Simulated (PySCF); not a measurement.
C6H5O, charge -1, singlet, geometry from GFN2-xTB (a state made from the parent by changing its charge) (in this run its highest filled SCF level lies above zero, so its values depend strongly on the basis, on diffuse functions most of all), with bond 8-3 at 2.0 times its length. Base run: PySCF with M062X/STO-3G.

Geometry (Å):
```xyz
12

O      2.1877     0.7706     0.1440
C      1.0004     0.3523     0.0658
C     -0.0452     1.0931    -0.5742
C     -1.3345     0.6298    -0.6544
C     -1.6963    -0.5975    -0.1116
C     -0.7139    -1.3513     0.5196
C      0.5805    -0.9045     0.6095
H      0.4706     3.0176    -1.4381
H     -2.0924     1.2336    -1.1528
H     -2.7180    -0.9573    -0.1789
H     -0.9806    -2.3160     0.9506
H      1.3300    -1.5119     1.1077
```
Charge -1, spin multiplicity 1.
All else is at PySCF's defaults.
Base energy -302.64336 Eh.

Each row names what was changed in the base input (with any setting that the change needs).

| change | ΔE vs base (µEh) | SCF cycles | outcome |
|---|---|---|---|
| base | 0.0 | 14 | converged |
| level_shift = 0.3 (with mf.max_cycle = 100) | 0.0 | 21 | converged |
| diis = off (with mf.max_cycle = 100) | - | 100 | not converged |
| DIIS = ADIIS | 0.0 | 21 | converged |
| solver = newton | 0.0 | - | converged |
| conv_tol = 1e-11 | 0.0 | 15 | converged |
| DIIS = EDIIS | - | 50 | not converged |
| conv_tol_grad = 1e-7 | 0.0 | 18 | converged |
| init_guess = huckel | 0.0 | 16 | converged |
| damp = 0.5; diis_start_cycle = 5 | 0.0 | 13 | converged |
| level_shift = 1.0 (with mf.max_cycle = 100) | 0.0 | 42 | converged |
| init_guess = atom | 0.0 | 14 | converged |
| conv_tol = 1e-7 | 0.0 | 12 | converged |
